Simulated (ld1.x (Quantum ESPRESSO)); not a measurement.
## Mo TM: all-electron and pseudo phase curves

Mo, norm-conserving Troullier–Martins (Kleinman–Bylander form), made with ld1.x (Quantum ESPRESSO) 7.5 (LDA (PZ), fully relativistic). Core [Ar] 3d10, reference 4s2 4p6 4d5 5s1 5p0. Waves: 4s (bound): rc 1.20 bohr; 4p (bound): rc 2.05 bohr; 4d (bound): rc 1.35 bohr. Local part: all-electron potential smoothed inside 2.00 bohr (lloc = -2). Core correction: a·sin(br)/r model core inside 0.70 bohr.

Open shells are filled in proportion to 2j + 1 (rel_dist='average').

Occupied shells without a wave of their own: 5s. They enter only through the test configuration that unscreens the potential, and ld1.x also counts them in the model core charge.

The phase is arctan(r·u′/u) with u = r·R(r), unwrapped; energies in Ry, scanned from -7 to 5 Ry. A pole is an energy at which the radial function vanishes at the test radius. The pseudo phase is shifted by a multiple of π to meet the all-electron one at the reference energy, and phase errors are pseudo minus all-electron; the curves can meet again beyond the range given. Levels narrower than the energy grid can be missing from the lists of poles.

```tsv
channel	radius (bohr)	reference energy (Ry)	poles, all-electron	poles, pseudo	unbroken range about the reference energy with phases within 0.05 rad	phase error 1 Ry above the reference energy (rad)
s	2.24	-4.73	-4.58	-4.58, 3.77	below 0.0	+0.001
p1/2	2.24	-2.96	-2.67	-2.67	below 1.0	+0.002
p3/2	2.24	-2.78	-2.44	-2.44	below 1.2	+0.002
d3/2	2.24	-0.30	0.72	0.74	below 3.1	+0.003
d5/2	2.24	-0.28	0.76	0.78	below 3.2	+0.003
```

ld1.x takes every shell without a wave as core, so the model core holds the 5s electrons as well and exchange and correlation see them twice. This cancels in the reference configuration, but the file is broken for other ones, and its errors say nothing about a proper core correction.

Phases in the d5/2 channel:

```csv
E (Ry),all-electron,pseudo
-7.00,1.398,1.398
-6.48,1.391,1.391
-5.96,1.383,1.383
-5.44,1.373,1.373
-4.92,1.361,1.362
-4.40,1.348,1.348
-3.88,1.331,1.331
-3.36,1.309,1.309
-2.84,1.279,1.280
-2.32,1.236,1.236
-1.80,1.163,1.165
-1.28,1.013,1.015
-0.76,0.529,0.531
-0.24,-0.876,-0.876
0.28,-1.410,-1.409
0.80,-1.579,-1.576
1.32,-1.672,-1.666
1.84,-1.746,-1.736
2.36,-1.821,-1.804
2.88,-1.919,-1.887
3.40,-2.075,-2.008
3.92,-2.391,-2.221
4.44,-3.098,-2.673
4.96,-3.882,-3.463
```

Time and hardware: the run behind this took 3.7 s on one thread (processor not recorded).
